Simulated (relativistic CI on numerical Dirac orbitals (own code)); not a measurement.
**Sensitivity of the levels of Th61+ to α and to the nuclear radius**

Method of calculation: Dirac-Coulomb-Breit CI, KLI orbitals optimised for each configuration, derivatives by finite differences, unscaled Slater integrals, QED left out (own radial code, finite nucleus).

CI space (outside the closed core [Ar] 3d10): 4s, 4p, 4d, 4f, 5s, 5p, 5d, 5f. Levels of other configurations are missing.

With x = (α/α₀)² − 1 an excitation energy changes as ω = ω₀ + qx; K = 2q/ω₀ is the relative enhancement. Terms are leading LS components, so labels can repeat. The field-shift factor is F = δν/δ⟨r²⟩ for the transition from the lowest level.

Lowest level 4s 2S_1/2.

```
     Level  ω₀ (cm⁻¹)   q (cm⁻¹)  F (GHz/fm²)
4p 2P°_1/2    1157260     303100       -10700
4p 2P°_3/2    3469720  3.446e+06       -12000
 4d 2D_3/2    5128182  3.562e+06       -12000
 4d 2D_5/2    5605212  4.063e+06       -11900
4f 2F°_5/2    7343079  4.045e+06       -11800
4f 2F°_7/2    7483157  4.181e+06       -11800
 5s 2S_1/2   13832081  2.159e+06        -6210
5p 2P°_1/2   14398896  2.289e+06       -11200
5p 2P°_3/2   15499041  3.765e+06       -11800
 5d 2D_3/2   16298960  3.818e+06       -11800
 5d 2D_5/2   16532859  4.063e+06       -11800
5f 2F°_5/2   17310949  4.053e+06       -11700
5f 2F°_7/2   17389587   4.13e+06       -11700
```

At this charge energies of transitions that change n are usually good to better than 1 %, and those within a shell (Δn = 0) to a few per cent.

Question: Which transition from the lowest level has the largest |K|?

Answer: 4p 2P°_3/2 at 3469720 cm⁻¹, K = 1.99.
